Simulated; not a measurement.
Series CuX(IH): binding per atom (eV) at several levels, gas phase, relaxed structures. Binding counts from free atoms in the multiplicity of their measured ground term, without zero-point energy. Names give formal oxidation states. A dash marks a value that wasn't run or was left out as unsound. The structures are stationary points that may keep the symmetry of their start. Correlated methods freeze inner cores and use unrestricted references for open shells.

| species | state | geometry | PBE-D4/def2-SVP | PBE-D4/def2-TZVP | r2SCAN-D4/def2-TZVP | PBE0-D4/def2-TZVPD | MP2/def2-TZVP |
| --- | --- | --- | --- | --- | --- | --- | --- |
| Cu(IH)F (C3H4CuFN2) | singlet | PBE0-D4/def2-SVP | 4.59 | 4.51 | 4.32 | 4.34 | 4.28 |
| Cu(IH)(OH) (C3H5CuN2O) | singlet | r2SCAN-D4/def2-SVP | 4.50 | 4.42 | 4.25 | 4.25 | 4.19 |
| Cu(IH)(SH) (C3H5CuN2S) | singlet | r2SCAN-D4/def2-SVP | 4.39 | 4.30 | 4.14 | 4.16 | 4.06 |
| Cu(IH)(NCS) (C4H4CuN3S) | singlet | PBE-D4/def2-SVP | 4.85 | 4.75 | 4.53 | – | 4.48 |
| Cu(IH)(CF3) (C4H4CuF3N2) | singlet | PBE-D4/def2-SVP | 4.65 | 4.53 | 4.33 | 4.34 | 4.30 |
| Cu(IH)(SeMe) (C4H7CuN2Se) | singlet | PBE0-D4/def2-SVP | 4.33 | 4.25 | 4.11 | 4.13 | 4.02 |

Estimate the column for CCSD(T)/def2-SVP.

Cu(IH)F (C3H4CuFN2) 4.04; Cu(IH)(OH) (C3H5CuN2O) 3.95; Cu(IH)(SH) (C3H5CuN2S) 3.86; Cu(IH)(NCS) (C4H4CuN3S) 4.22; Cu(IH)(CF3) (C4H4CuF3N2) 4.06; Cu(IH)(SeMe) (C4H7CuN2Se) 3.86.

Timing: 72 timed runs behind this (inputs of 11 to 15 atoms) needed 0.9 s to 3.3 min of wall time each (median 9.5 s), on 2 to 4 threads of various AMD EPYC, Arm Neoverse and Intel Xeon processors, plus one NVIDIA H100 GPU for 4 of the runs. The hosts and some GPUs were shared with other jobs. The program was a development build.
